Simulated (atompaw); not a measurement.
Fr (Z = 87): one change to a PAW (atompaw) potential, before and after

```json
{"Element": "Fr", "Generator": "atompaw 4.2.0.5", "Type": "PAW", "Functional": "PBE", "Relativity": "scalar-relativistic", "Frozen core": "[Rn]", "Valence charge": "1", "Reference configuration": "7s1 7p0", "Partial waves": "7s (bound): rc 3.00 bohr; 7s channel at 2.5 Ry: rc 3.00 bohr; 7p (bound, empty): rc 3.00 bohr; 7p channel at 5.35 Ry: rc 3.00 bohr; 6d channel at 0.4 Ry: rc 3.00 bohr", "Local potential": "bessel scheme, radius 2.75 bohr", "Core correction": "smooth core density matched at 2.60 bohr", "Augmentation charge": "besselshape compensation charge, radius 2.75 bohr; PAW radius 3.00 bohr; waves and projectors: custom rrkj gramschmidtortho"}
```

Change: augmentation besselshape compensation charge, radius 2.75 bohr; PAW radius 3.00 bohr; waves and projectors: custom polynom vanderbiltortho.

Cutoffs: the cutoffs (Ry, on a coarse ladder) from which the occupation-weighted sum of valence levels, in a spherical-Bessel basis at the reference potential, stays within 10 and 1 mRy of its value at 400 Ry; they do not see the model core or the augmentation charge, which bear on the density cutoff.

What does the change do?

Both files are very soft, the changed one slightly softer (loose and tight cutoff 8 and 10 Ry → 6 and 6 Ry on this coarse ladder); both files keep a bound ghost (p, s); the range in which the p phases agree narrows (upper end at the end of the scan → 2.2).

```tsv
quantity	base	changed
cutoff, loose	8 Ry	6 Ry
cutoff, tight	10 Ry	6 Ry
bound ghosts	s, p	s, p
s: phases at 3.00 bohr within 0.05 rad from the reference energy up to (Ry; the scan ends near 5)	to the end of the scan	to the end of the scan
p: phases at 3.00 bohr within 0.05 rad from the reference energy up to (Ry; the scan ends near 5)	to the end of the scan	2.2
d: phases at 3.00 bohr within 0.05 rad from the reference energy up to (Ry; the scan ends near 5)	3.8	3.3
lowest overlap eigenvalue by channel	s 0.11, p 0.43, d 0.32	s 0.48, p 0.65, d 0.94
```

 A true bound ghost makes a file unfit for plane-wave use even where its test errors are small: the radial tests pick states by their node count and pass the ghost by. The cutoffs see the waves, projectors and local potential, not the compensation charge or the core.

Timing: of two timed runs behind this, the shorter needed 73 s of wall time and the longer 74 s, on one thread (processor not recorded).
